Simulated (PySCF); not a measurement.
## Computed structure and properties of [Tl(OCH3)2]−

System: [Tl(OCH3)2]− (singlet); start: displaced along the imaginary mode (C2). Method: PySCF 2.14.0, RKS B3LYP, Tl def2-SVP with ECP60, O def2-SVP, C def2-SVP, H def2-SVP; non-relativistic Hamiltonian with scalar-relativistic core potentials where named; density fitting; no spin-orbit coupling.

Input of the relaxation:

```python
mol = gto.M(atom='''
Tl     0.00000     0.00000    -0.49686
O      1.76795     0.01057     0.93931
C      1.87779     0.01497     2.29623
H      2.95055    -0.22246     2.64596
H      1.62723     1.02404     2.79194
H      1.21302    -0.74812     2.83985
O     -1.76795    -0.01058     0.93931
C     -1.87779    -0.01498     2.29623
H     -2.95055     0.22246     2.64596
H     -1.62723    -1.02405     2.79194
H     -1.21302     0.74811     2.83985''',
    basis={'Tl': 'def2-SVP', 'O': 'def2-SVP', 'C': 'def2-SVP', 'H': 'def2-SVP'},
    ecp={'Tl': 'def2-SVP'},
    charge=-1, spin=0)
mf = dft.RKS(mol, xc='B3LYP')
mf.grids.atom_grid = (50, 194)
mf = mf.density_fit()  # fitting sets: Tl def2-universal-JKFIT, O def2-universal-JKFIT, C def2-universal-JKFIT, H def2-universal-JKFIT
mf.conv_tol = 1e-08; mf.max_cycle = 55
mf.kernel(dm0)  # dm0: converged density of the start geometry
# quasi-Newton relaxation in Cartesian coordinates to a largest gradient under 0.00045 Eh/bohr, steps kept in the point group
```

Run from Python with OMP_NUM_THREADS=2; the lines above give its settings. Where DIIS fails, smearing, a level shift and second-order steps follow.
It took 43 s on 2 threads of Arm Neoverse V1 (shared host), from the converged density of the start.

Course of the relaxation:

| step | energy above end (eV) | largest force component within the symmetry (eV/Å) |
| --- | --- | --- |
| 0 | 0.0594 | 0.638 |
| 1 | 0.0049 | 0.274 |
| 2 | 0.0024 | 0.073 |
| 3 | 0.0020 | 0.024 |
| 4 | 0.0018 | 0.046 |
| 5 | 0.0020 | 0.101 |
| 6 | 0.0010 | 0.029 |
| 7 | 0.0006 | 0.017 |
| 8 | 0.0003 | 0.048 |
| 9 | 0.0001 | 0.006 |
| 10 | 0.0000 | 0.005 |

Relaxed geometry (C2):

```xyz
11

Tl    0.0000    0.0000   -0.4915
O     1.7707    0.0693    0.9405
C     1.8954    0.0622    2.2959
H     2.9024   -0.3108    2.6430
H     1.7993    1.0740    2.7837
H     1.1568   -0.5771    2.8474
O    -1.7707   -0.0693    0.9405
C    -1.8954   -0.0622    2.2959
H    -2.9024    0.3108    2.6430
H    -1.7993   -1.0740    2.7837
H    -1.1568    0.5771    2.8474
```

```json
{"contact": "Tl1–O2 (OCH3)", "Å": "2.278"}
{"contact": "Tl1–O7 (OCH3)", "Å": "2.278"}
```

On the finer grid (75, 302):

* HOMO: -1.03 eV
* LUMO: 3.36 eV
* Dipole about the centre of mass: 3.65 D
* Set of Mulliken populations of Tl1 outside the core potential: s 3.90, p 6.86, d 10.09
* D3(BJ) dispersion energy (not in the energies): -0.347 eV

```json
{"atom": "Tl1", "Mulliken (e)": "0.15", "Löwdin (e)": "-0.02", "spin (e)": "0.00"}
{"atom": "O2", "Mulliken (e)": "-0.57", "Löwdin (e)": "-0.40", "spin (e)": "0.00"}
{"atom": "C3", "Mulliken (e)": "0.25", "Löwdin (e)": "0.03", "spin (e)": "0.00"}
{"atom": "H4", "Mulliken (e)": "-0.10", "Löwdin (e)": "-0.04", "spin (e)": "0.00"}
{"atom": "H5", "Mulliken (e)": "-0.09", "Löwdin (e)": "-0.04", "spin (e)": "0.00"}
{"atom": "H6", "Mulliken (e)": "-0.06", "Löwdin (e)": "-0.03", "spin (e)": "0.00"}
{"atom": "O7", "Mulliken (e)": "-0.57", "Löwdin (e)": "-0.40", "spin (e)": "0.00"}
{"atom": "C8", "Mulliken (e)": "0.25", "Löwdin (e)": "0.03", "spin (e)": "0.00"}
{"atom": "H9", "Mulliken (e)": "-0.10", "Löwdin (e)": "-0.04", "spin (e)": "0.00"}
{"atom": "H10", "Mulliken (e)": "-0.09", "Löwdin (e)": "-0.04", "spin (e)": "0.00"}
{"atom": "H11", "Mulliken (e)": "-0.06", "Löwdin (e)": "-0.03", "spin (e)": "0.00"}
```

On the grid (50, 194), as all that follows. Harmonic modes: a minimum within the noise of the softest modes; lowest 40 cm⁻¹ (negative: unstable), highest 2836 cm⁻¹, zero-point energy 2.100 eV.

Taking off one OCH3 (charge -1, singlet; the rest: singlet) in vacuum, both parts rigid, costs 2.55 eV; the small basis without counterpoise inflates it.

Rigid scan of OCH3 along the line from its metal, all other atoms held (where the atom bridges, its other bond changes as well):

| distance to O2 (Å) | energy (eV) |
| --- | --- |
| 1.98 | 0.588 |
| 2.08 | 0.222 |
| 2.18 | 0.048 |
| 2.28 | 0.000 |
| 2.38 | 0.032 |
| 2.48 | 0.112 |
| 2.68 | 0.341 |
| 2.98 | 0.713 |
| 3.38 | 1.127 |
| 3.88 | 1.494 |

One start shape was tried, so this needn't be the lowest isomer.
